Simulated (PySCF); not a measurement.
**Ionisation energy of At by level of theory**

At [Xe] 4f14 5d10 6s2 6p5 (2P) → At⁺ [Xe] 4f14 5d10 6s2 6p4 (3P), as a difference of total energies. Calculation: PySCF 2.14, in def2-TZVPPD with the def2 core potential (60 electrons); scalar relativity through the core potential. Correlated levels: valence: 5s2 5p6 5d10 frozen. The calculations carry no spin-orbit coupling.

```csv
method,ionisation energy (eV)
UHF,8.975
MP2 (valence),9.656
SCS-MP2 (valence),9.659
CCSD (valence),9.690
CCSD(T) (valence),9.723
```

Question: How much does correlation contribute at CCSD(T) (valence)?

Answer: 9.723 − (8.975) = 0.748 eV, measured against UHF.

Spin-orbit coupling is strong in these open shells (close to jj coupling). The scalar numbers leave it out and a first-order estimate fails, so it can dominate the gap to the real levels.

Errors of the correlated levels include the incompleteness of this basis and the frozen core.

For comparison: 9.318 eV (measured; NIST Atomic Spectra Database, ionization energies).
